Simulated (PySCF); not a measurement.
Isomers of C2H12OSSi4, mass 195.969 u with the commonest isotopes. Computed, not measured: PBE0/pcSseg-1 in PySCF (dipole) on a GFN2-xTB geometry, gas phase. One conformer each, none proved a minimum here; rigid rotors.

Task: Order these by rotational constant B, largest first.
A. `[O:1]=[C:2]([SiH3:3])[SiH2:4][C@@H:5]([SiH3:6])[S:7][SiH3:8]` with O1–C2–Si4–C5 -27°, C2–Si4–C5–Si6 172°, Si4–C5–S7–Si8 115°
B. `[CH3:1][C:2](=[O:3])[SiH2:4][Si@H:5]([SiH3:6])[S:7][SiH3:8]` with C1–C2–Si4–Si5 -162°, C2–Si4–Si5–Si6 -37°, Si4–Si5–S7–Si8 74°
C. `[CH3:1][SiH2:2][Si@H:3]([SiH2:4][SH:5])[SiH2:6][CH:7]=[O:8]` with C1–Si2–Si3–Si4 64°, Si2–Si3–Si4–S5 69°, Si3–Si4–S5–H -175°, Si2–Si3–Si6–C7 109°, Si3–Si6–C7–O8 9°

Result: C (652.6 MHz), A (533.9 MHz), B (487.4 MHz).

Task: Order these by rotational constant C, largest first.
A. `[O:1]=[C:2]([SiH3:3])[SiH2:4][C@@H:5]([SiH3:6])[S:7][SiH3:8]` with O1–C2–Si4–C5 -27°, C2–Si4–C5–Si6 172°, Si4–C5–S7–Si8 115°
B. `[CH3:1][SiH2:2][Si@H:3]([SiH2:4][SH:5])[SiH2:6][CH:7]=[O:8]` with C1–Si2–Si3–Si4 64°, Si2–Si3–Si4–S5 69°, Si3–Si4–S5–H -175°, Si2–Si3–Si6–C7 109°, Si3–Si6–C7–O8 9°
C. `[CH3:1][C:2](=[O:3])[SiH2:4][Si@H:5]([SiH3:6])[S:7][SiH3:8]` with C1–C2–Si4–Si5 -162°, C2–Si4–Si5–Si6 -37°, Si4–Si5–S7–Si8 74°

Result: B (447.4 MHz), C (415.9 MHz), A (402.0 MHz).

Task: Order these by out-of-plane moment Σ m c² = (Ia + Ib − Ic)/2, smallest first.
A. `[CH3:1][C:2](=[O:3])[SiH2:4][Si@H:5]([SiH3:6])[S:7][SiH3:8]` with C1–C2–Si4–Si5 -162°, C2–Si4–Si5–Si6 -37°, Si4–Si5–S7–Si8 74°
B. `[O:1]=[C:2]([SiH3:3])[SiH2:4][C@@H:5]([SiH3:6])[S:7][SiH3:8]` with O1–C2–Si4–C5 -27°, C2–Si4–C5–Si6 172°, Si4–C5–S7–Si8 115°
C. `[CH3:1][SiH2:2][Si@H:3]([SiH2:4][SH:5])[SiH2:6][CH:7]=[O:8]` with C1–Si2–Si3–Si4 64°, Si2–Si3–Si4–S5 69°, Si3–Si4–S5–H -175°, Si2–Si3–Si6–C7 109°, Si3–Si6–C7–O8 9°

Result: B (80.06 u·Å²), A (109.11 u·Å²), C (131.04 u·Å²).

| SMILES | point group | Ia (u·Å²) | Ib (u·Å²) | Ic (u·Å²) | κ | μa (D) | μb (D) | μc (D) |
| --- | --- | --- | --- | --- | --- | --- | --- | --- |
| C[SiH2][Si@H]([SiH2]S)[SiH2]C=O | C1 | 617.22 | 774.46 | 1129.59 | 0.10 | 3.91 | 0.05 | 0.45 |
| O=C([SiH3])[SiH2][C@@H]([SiH3])S[SiH3] | C1 | 470.52 | 946.65 | 1257.06 | -0.61 | 0.75 | 0.69 | 0.27 |
| CC(=O)[SiH2][Si@H]([SiH3])S[SiH3] | C1 | 396.62 | 1036.78 | 1215.19 | -0.83 | 2.12 | 1.82 | 1.16 |

Timing: 3 timed runs behind this (PBE0/pcSseg-1 NMR shielding; inputs of 20 atoms) took 62 s to 1.7 min of wall time each, on one thread of Arm Neoverse N1 or Arm Neoverse V2. The hosts were shared, so the times are rough.
